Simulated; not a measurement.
C2H6N2NiP2S2⁻, that is cis-Ni(SCN)2(PH3)2 with one electron more. Total charge -1; doublet. Geometry PBE-D4/def2-SVP, that of the neutral singlet; atoms count from 1.

Cartesian coordinates in Å:
```
Ni 0.233 0.325 -0.079
S -0.094 2.563 0.111
C 0.286 2.266 1.729
N 0.525 2.045 2.868
S 2.342 0.579 -0.878
C 1.578 0.345 -2.365
N 1.038 0.150 -3.402
P 0.743 -1.759 0.007
H -0.227 -2.755 0.379
H 1.785 -2.132 0.910
H 1.228 -2.347 -1.201
P -1.861 0.192 0.375
H -2.299 0.850 1.565
H -2.511 -1.078 0.558
H -2.765 0.756 -0.577
```

(1) Estimate the Mulliken populations from the PBE0/def2-TZVPD orbitals of the program.

(2) Where does the spin sit?

(3) And the Mayer bond orders between heavy atoms (over 0.3)?

Answers

(1) 
```tsv
atom	charge (e)	spin (α − β)	d electrons
Ni1	-0.12	0.71	8.97
S2	-0.55	0.07	–
C3	0.46	-0.01	–
N4	-0.48	0.02	–
S5	-0.55	0.07	–
C6	0.46	-0.01	–
N7	-0.48	0.02	–
P8	-0.23	0.06	–
H9	0.10	0.01	–
H10	0.11	0.00	–
H11	0.15	0.00	–
P12	-0.23	0.06	–
H13	0.15	0.00	–
H14	0.10	0.01	–
H15	0.11	0.00	–
```
Mulliken values depend strongly on the basis. With diffuse functions, as here, like atoms can get unlike values, and bond orders can come out too low or too high.

(2) Summed by element: Ni 0.71, S 0.13, C -0.02, N 0.04, P 0.12, H 0.02, of 1 unpaired in all. Largest on single atoms: Ni1 0.71, S5 0.07, S2 0.07.

(3) Ni1–S2 0.53 (2.27 Å); Ni1–S5 0.53 (2.27 Å); Ni1–P8 0.83 (2.15 Å); Ni1–P12 0.83 (2.15 Å); S2–C3 1.01 (1.69 Å); C3–N4 2.12 (1.18 Å); S5–C6 1.01 (1.69 Å); C6–N7 2.12 (1.18 Å).
